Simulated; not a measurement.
Reactions of `[SiH3][Ge]([Cl])([Cl])[Cl]`.

Isolated molecules relaxed with PBE0-D4/def2-TZVP; ΔE leaves out vibrations. CBS: MP2 limit from def2 TZ/QZ plus the TZ coupled-cluster correction, frozen cores. This one scheme is used for every species. Functionals use def2-TZVPP. B3LYP here is the variant with VWN-RPA as its local correlation; programs differ in this. Elements past krypton have def2 core potentials. For Ge, I, Se outer-core shells are correlated without core-valence functions, which leaves a few kJ/mol of doubt a bond. Scalar relativity is left out up to krypton. One conformer a species, not always the lowest.

```
                                                                                                reaction  B2PLYP (eV)  B3LYP-D4 (eV)  CCSD(T)/CBS(def2) (eV)
         `[SiH3][Ge]([Cl])([Cl])[Cl]` + `FC(I)O[SiH3]` → `[Cl][Ge]([Cl])([Cl])[I]` + `FC([SiH3])O[SiH3]`        -0.62          -0.57                   -0.61
           `[SiH3][Ge]([Cl])([Cl])[Cl]` + `C[O][AlH][SH]` → `C[O][AlH][S][SiH3]` + `[Cl][GeH]([Cl])[Cl]`        -0.30          -0.25                   -0.32
                 `[SiH3][Ge]([Cl])([Cl])[Cl]` + `[OH][AlH2]` → `[AlH2][O][SiH3]` + `[Cl][GeH]([Cl])[Cl]`        -0.86          -0.76                   -0.80
`[SiH3][Ge]([Cl])([Cl])[Cl]` + `O[Si](O)(F)O[SiH3]` → `O[Si](F)(O[SiH3])O[SiH3]` + `[Cl][GeH]([Cl])[Cl]`        -0.80          -0.74                   -0.76
                    `[SiH3][Ge]([Cl])([Cl])[Cl]` + `CC(=N)O` → `C/C(O)=N\[SiH3]` + `[Cl][GeH]([Cl])[Cl]`        -0.19          -0.13                   -0.15
                       `[SiH3][Ge]([Cl])([Cl])[Cl]` + `NB[SeH]` → `NB[Se][SiH3]` + `[Cl][GeH]([Cl])[Cl]`        -0.28          -0.23                   -0.31
                                  `[SiH3][Ge]([Cl])([Cl])[Cl]` + HCl → `[Cl][Ge]([Cl])([Cl])[Cl]` + SiH₄        -0.39          -0.33                   -0.33
                                  `[SiH3][Ge]([Cl])([Cl])[Cl]` + NH₃ → `N[SiH3]` + `[Cl][GeH]([Cl])[Cl]`        -0.17          -0.07                   -0.11
```

Largest T1 diagnostic: 0.013, for `C/C(O)=N\[SiH3]`.

Wall times of runs on species here (2 to 14 atoms): PBE0-D4/def2-TZVPP single point (20 runs), 0.2 to 7 s each on 2 to 4 threads, plus one NVIDIA H100 GPU for one of the runs; B3LYP-D4/def2-TZVPP single point (20 runs), 0.25 to 11 s each on 2 to 4 threads, plus one NVIDIA H100 GPU for one of the runs; CCSD(T)/def2-TZVPP single point (20 runs), 0.25 s to 6.6 min each on 2 to 4 threads, plus one NVIDIA H100 GPU for one of the runs; PBE0-D4/def2-TZVP vibrational analysis (15 runs), 1.5 s to 3.5 min each on 2 to 4 threads. They ran on various AMD EPYC, Arm Neoverse and Intel Xeon processors (where recorded). Some hosts and some GPUs were shared, so the times are rough. The program was a development build.
